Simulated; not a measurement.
Charge is removed step by step from the 7p level of neutral oganesson, starting from [Rn] 5f14 6d10 7s2 7p6. All-electron calculation, scalar-relativistic Kohn-Sham, SCAN, spin-unpolarised, spherical densities, finite nucleus; meta-GGA in the generalised Kohn-Sham scheme; Fermi nuclear charge, rms radius 6.14 fm (estimated from 0.836 A^(1/3) + 0.57 fm). Program: a radial shooting solver on a logarithmic mesh with Libxc functionals.

removed (e)	E - E(0) (eV)	eigenvalue (eV)	E minus straight line (eV)
0	0.000	-7.444	0.000
0.1	0.780	-8.167	-0.336
0.2	1.632	-8.898	-0.599
0.3	2.558	-9.638	-0.789
0.4	3.559	-10.385	-0.905
0.5	4.634	-11.139	-0.946
0.6	5.785	-11.900	-0.911
0.7	7.012	-12.668	-0.799
0.8	8.318	-13.443	-0.610
0.9	9.699	-14.223	-0.344
1	11.160	-15.009	0.000

Removing the whole electron costs 11.160 eV by Delta-SCF, against 7.444 eV from minus the eigenvalue at the starting occupation. Slater's transition state (half an electron removed) gives 11.139 eV. Integrating minus the eigenvalue over the occupation (Janak's theorem) gives 11.168 eV. In this scalar-relativistic scheme the density is built from large components alone, so the theorem holds only approximately. The mean slope of the eigenvalue, de/dn, is 7.57 eV per electron.

Timing: 11 timed runs behind this needed 0.25 s of wall time each, on one thread (processor not recorded).
